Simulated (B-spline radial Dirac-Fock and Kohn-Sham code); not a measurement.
Level of theory: Dirac-Fock energy differences between relaxed states, corrected for Breit and QED terms; a radial B-spline solver. Free neutral atoms.

Q: Order these X-ray lines by photon energy, lowest first.
A. Am Lγ1
B. Sb Kβ3
C. Pr Kβ2''
D. La Kβ2'
E. I Kα2
F. I Kβ2''

A: A (22062.4 eV), E (28315.1 eV), B (29674.8 eV), F (33023.0 eV), D (38719.2 eV), C (41740.2 eV).

Values without a named source are computed, but for edge energies of neutral atoms, which are taken from tables.
